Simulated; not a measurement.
Reactions of `[CH3][Al]([SiH3])[O][SiH3]`.

Program: an electronic-structure code. Geometries: PBE0-D4/def2-TZVP. ΔE: electronic, gas phase. CBS: MP2 limit from def2 TZ/QZ plus the TZ coupled-cluster correction, frozen cores. This one scheme is used for every species. DFT in def2-TZVPP. Elements past krypton have def2 core potentials. For Br, Cd, In, Te outer-core shells are correlated without core-valence functions, which leaves a few kJ/mol of doubt a bond. Scalar relativity is left out up to krypton. One conformer a species, not always the lowest.

```json
{"reaction": "`[CH3][Al]([SiH3])[O][SiH3]` + `C[SiH2]BO` → `C[SiH2]BO[SiH3]` + `[CH3][AlH][O][SiH3]`", "ωB97M-V (kcal/mol)": "-17.9", "CCSD(T)/CBS(def2) (kcal/mol)": "-17.1"}
{"reaction": "`[CH3][Al]([SiH3])[O][SiH3]` + `C[SiH2]SS` → `C[SiH2]SSC` + `[SiH3][O][AlH][SiH3]`", "ωB97M-V (kcal/mol)": "10.7", "CCSD(T)/CBS(def2) (kcal/mol)": "10.2"}
{"reaction": "`[CH3][Al]([SiH3])[O][SiH3]` + `FCS` → `FC([SiH3])S` + `[CH3][Al]([OH])[SiH3]`", "ωB97M-V (kcal/mol)": "29.0", "CCSD(T)/CBS(def2) (kcal/mol)": "29.6"}
{"reaction": "`[CH3][Al]([SiH3])[O][SiH3]` + `[OH][Cd][OH]` → `[CH3][Al]([OH])[SiH3]` + `[OH][Cd][O][SiH3]`", "ωB97M-V (kcal/mol)": "-0.1", "CCSD(T)/CBS(def2) (kcal/mol)": "0.6"}
{"reaction": "`[CH3][Al]([SiH3])[O][SiH3]` + `CC[TeH]` → `CC[Te][SiH3]` + `[CH3][Al]([OH])[SiH3]`", "ωB97M-V (kcal/mol)": "12.2", "CCSD(T)/CBS(def2) (kcal/mol)": "11.3"}
{"reaction": "`[CH3][Al]([SiH3])[O][SiH3]` + `[Cl][InH][Cl]` → `[CH3][AlH][SiH3]` + `[SiH3][O][In]([Cl])[Cl]`", "ωB97M-V (kcal/mol)": "35.3", "CCSD(T)/CBS(def2) (kcal/mol)": "32.8"}
{"reaction": "`[CH3][Al]([SiH3])[O][SiH3]` + `O[SiH2][NH][AlH2]` → `[AlH2][NH][SiH2]O[SiH3]` + `[CH3][Al]([OH])[SiH3]`", "ωB97M-V (kcal/mol)": "0.7", "CCSD(T)/CBS(def2) (kcal/mol)": "0.7"}
{"reaction": "`[CH3][Al]([SiH3])[O][SiH3]` + `C#CS` → `C#CS[SiH3]` + `[CH3][AlH][O][SiH3]`", "ωB97M-V (kcal/mol)": "-13.4", "CCSD(T)/CBS(def2) (kcal/mol)": "-12.4"}
{"reaction": "`[CH3][Al]([SiH3])[O][SiH3]` + `OC(Cl)Br` → `[CH3][Al]([Cl])[O][SiH3]` + `OC([SiH3])Br`", "ωB97M-V (kcal/mol)": "-51.3", "CCSD(T)/CBS(def2) (kcal/mol)": "-51.0"}
{"reaction": "`[CH3][Al]([SiH3])[O][SiH3]` + `O=C[SiH2][SiH3]` → `O=C[SiH]([SiH3])[SiH3]` + `[CH3][AlH][O][SiH3]`", "ωB97M-V (kcal/mol)": "-1.6", "CCSD(T)/CBS(def2) (kcal/mol)": "-1.0"}
```

Largest T1 diagnostic: 0.017, for `[OH][Cd][OH]`.

Wall-clock times of runs on species here (4 to 14 atoms): PBE0-D4/def2-TZVPP single point (26 runs), 0.5 to 8.5 s each on 2 to 4 threads, plus one NVIDIA H100 GPU for one of the runs; wB97M-V/def2-TZVPP single point (26 runs), 1.6 to 22 s each on 2 to 4 threads, plus one NVIDIA H100 GPU for one of the runs; PBE0-D4/def2-TZVP relaxation (26 runs), 9 s to 3.7 min each on 2 to 4 threads, plus one NVIDIA H100 GPU for one of the runs; PBE0-D4/def2-TZVP vibrational analysis (23 runs), 11 s to 5.2 min each on 2 to 4 threads, plus one NVIDIA H100 GPU for one of the runs. They ran on various AMD EPYC, Arm Neoverse and Intel Xeon processors (where recorded). Some hosts and some GPUs were shared, and the program was a development build.
